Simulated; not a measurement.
Ti(OEt)2(NMe2)2 (C8H22N2O2Ti): single points at one geometry.

```yaml
crystal:
  periodic: [false, false, false]
  atoms:
    - {symbol: Ti, position_ang: [0.152399, -0.065852, -0.234483]}
    - {symbol: O, position_ang: [0.657511, 0.444426, 1.418813]}
    - {symbol: C, position_ang: [0.496457, 0.310841, 2.801629]}
    - {symbol: C, position_ang: [-0.910752, -0.126421, 3.179339]}
    - {symbol: H, position_ang: [1.237202, -0.417821, 3.189836]}
    - {symbol: H, position_ang: [0.733564, 1.282365, 3.280794]}
    - {symbol: H, position_ang: [-1.013066, -0.216813, 4.272822]}
    - {symbol: H, position_ang: [-1.652827, 0.606488, 2.820542]}
    - {symbol: H, position_ang: [-1.149929, -1.098683, 2.719125]}
    - {symbol: O, position_ang: [1.484276, -0.835457, -1.189601]}
    - {symbol: C, position_ang: [2.865632, -0.970523, -1.356661]}
    - {symbol: C, position_ang: [3.612413, 0.280262, -0.921031]}
    - {symbol: H, position_ang: [3.226911, -1.846283, -0.779634]}
    - {symbol: H, position_ang: [3.077776, -1.188374, -2.422480]}
    - {symbol: H, position_ang: [4.700445, 0.160133, -1.049003]}
    - {symbol: H, position_ang: [3.286032, 1.148233, -1.516794]}
    - {symbol: H, position_ang: [3.405644, 0.497583, 0.139507]}
    - {symbol: N, position_ang: [-0.534491, 1.469558, -1.106428]}
    - {symbol: C, position_ang: [-0.927185, 2.710723, -0.487058]}
    - {symbol: C, position_ang: [-0.650489, 1.466004, -2.545727]}
    - {symbol: H, position_ang: [-0.341021, 3.569341, -0.877867]}
    - {symbol: H, position_ang: [-0.769489, 2.662784, 0.601165]}
    - {symbol: H, position_ang: [-1.997787, 2.943393, -0.670270]}
    - {symbol: H, position_ang: [-0.299193, 0.506847, -2.960400]}
    - {symbol: H, position_ang: [-1.700978, 1.611368, -2.874944]}
    - {symbol: H, position_ang: [-0.047380, 2.273628, -3.012066]}
    - {symbol: N, position_ang: [-1.287974, -1.304148, -0.124159]}
    - {symbol: C, position_ang: [-0.980904, -2.700216, 0.082985]}
    - {symbol: C, position_ang: [-2.700742, -1.028879, -0.184728]}
    - {symbol: H, position_ang: [-1.390483, -3.081788, 1.043423]}
    - {symbol: H, position_ang: [0.110024, -2.862375, 0.093423]}
    - {symbol: H, position_ang: [-1.399874, -3.338600, -0.723826]}
    - {symbol: H, position_ang: [-2.875735, 0.040645, -0.377505]}
    - {symbol: H, position_ang: [-3.199014, -1.607520, -0.992106]}
    - {symbol: H, position_ang: [-3.216964, -1.294877, 0.763365]}
basis:
  gaussian: {orbitals: def2-TZVP, initial_orbitals: start.molden}
hamiltonian: {xc: r2scan, dispersion: d4}
scf: {omitted_lower_state_checks: [starts]}
output: {orbitals: {seedname: orbitals}}
```

The file start.molden holds the orbitals of an earlier run on this structure, at another level or in another basis.

```sh
$ dft run in.yaml --threads 4 --pin off --events-out ev --progress --plain --max-ram 6963MiB
```

It prints (some lines left out):

```
Functional definition: r2SCAN
3433 factors; their error is unknown
mean field evaluation 1: about -38844.9958 eV, gradient 8.9e0 eV
mean field evaluation 2: about -38845.1473 eV, gradient 1.7e-1 eV
mean field evaluation 4: about -38845.0604 eV, gradient 1.0e-3 eV
mean field -38845.06039598 eV, -1427.5296394248 hartree, gradient 1.1e-5 eV, S^2 0.000000; 0 other end points of the search recorded, 0 dependent functions left out
reference -38845.06041785 eV, -1427.5296402282 hartree; 61, 61 occupied and 488, 488 virtual orbitals, 3433 factors
Total energy: -38845.36475580 eV, -1427.5408244417 hartree
Checks for a lower state left out: starts
```

Hardware: 4 threads of AMD EPYC 7B13 on a shared host. Wall time 22 s, peak host memory 1.9 GiB.

As the first input, with `hamiltonian: {xc: pbe0, dispersion: d4}` (abridged; 31 s):

```
Functional definition: PBE0
the host lacks memory for fits, so the integrals are decomposed
mean field -38830.37850642 eV, -1426.9900899352 hartree, gradient 3.0e-5 eV, S^2 0.000000
Total energy: -38831.24009722 eV, -1427.0217528131 hartree
Checks for a lower state left out: starts
```

First input, but with `gaussian: {orbitals: 6-31G}`, `hamiltonian: {xc: hf}` (abridged; 4 s):

```
Functional definition: HF
mean field -38710.95599177 eV, -1422.6013934692 hartree, gradient 1.3e-5 eV, S^2 0.000000
Total energy: -38710.95599177 eV, -1422.6013934692 hartree
Checks for a lower state left out: starts
```

As the first input, with `gaussian: {orbitals: 6-31G}`, `hamiltonian: {xc: {name: B3LYP}, dispersion: d4}` (abridged; 7 s):

```
Functional definition: B3LYP
mean field evaluation 16: about -38843.7346 eV, gradient 2.2e-3 eV
mean field -38843.73460017 eV, -1427.4809173274 hartree, gradient 2.6e-5 eV, S^2 0.000000
Total energy: -38845.27028499 eV, -1427.5373527034 hartree
Checks for a lower state left out: starts
```

First input, but with `gaussian: {orbitals: def2-SVP, initial_orbitals: start.molden}`, `hamiltonian: {xc: pbe, dispersion: d4}` (abridged; 6.5 s):

```
Functional definition: PBE
mean field -38808.42643470 eV, -1426.1833661791 hartree, gradient 2.5e-5 eV, S^2 0.000000
Total energy: -38809.41348626 eV, -1426.2196396549 hartree
Checks for a lower state left out: starts
```

Geometry: r2SCAN-D4/def2-SVP.

The 6-31G sets use Cartesian d functions. B3LYP takes the VWN-RPA correlation.
